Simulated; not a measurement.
Effect of the nuclear size on neutral fermium, [Rn] 5f12 7s2. Method: Dirac Kohn-Sham, LDA (Slater exchange, Perdew-Wang correlation), spin-unpolarised, spherical densities, finite nucleus; open shells fill j = l - 1/2 first; Fermi nuclear charge, rms radius 5.89 fm; computed with a radial shooting solver on a logarithmic mesh with Libxc functionals. The rms radius is varied about that value; shifts are against it.

| rms radius (fm) | total energy shift (eV) | density at nucleus (e/bohr^3) | 1s1/2 shift (meV) | 2s1/2 shift (meV) | 6s1/2 shift (meV) | 6p1/2 shift (meV) | 7s1/2 shift (meV) | 5f7/2 shift (meV) | 7p1/2 (empty) shift (meV) |
|---|---|---|---|---|---|---|---|---|---|
| 4.8376 | -264 | 1.388e+07 | -99400 | -18300 | -62.2 | -0.497 | -2.70 | 8.68 | 1.76 |
| 5.4615 | -109 | 1.276e+07 | -41000 | -7550 | -25.6 | -0.211 | -1.11 | 3.58 | 0.723 |
| 5.8852 | 0 | 1.212e+07 | 0.000 | 0.000 | 0.000 | 0.000 | 0.000 | 0.000 | 0.000 |
| 6.0912 | 53.8 | 1.184e+07 | 20300 | 3730 | 12.7 | 0.108 | 0.548 | -1.77 | -0.357 |
| 6.8209 | 249 | 1.094e+07 | 93700 | 17200 | 58.5 | 0.517 | 2.53 | -8.18 | -1.65 |

Slopes of the eigenvalues against <r^2> in GHz/fm^2, as finite differences over the two radii next to the reference (eigenvalue slopes, not the field-shift constants of lines): 1s1/2 2030000, 2s1/2 375000, 6s1/2 1270, 6p1/2 10.6, 7s1/2 55.1, 5f7/2 -178, 7p1/2 (empty) -35.9.

Timing: 5 timed runs behind this took 0.17 to 0.18 s of wall time each (median 0.17 s), on one thread (processor not recorded).
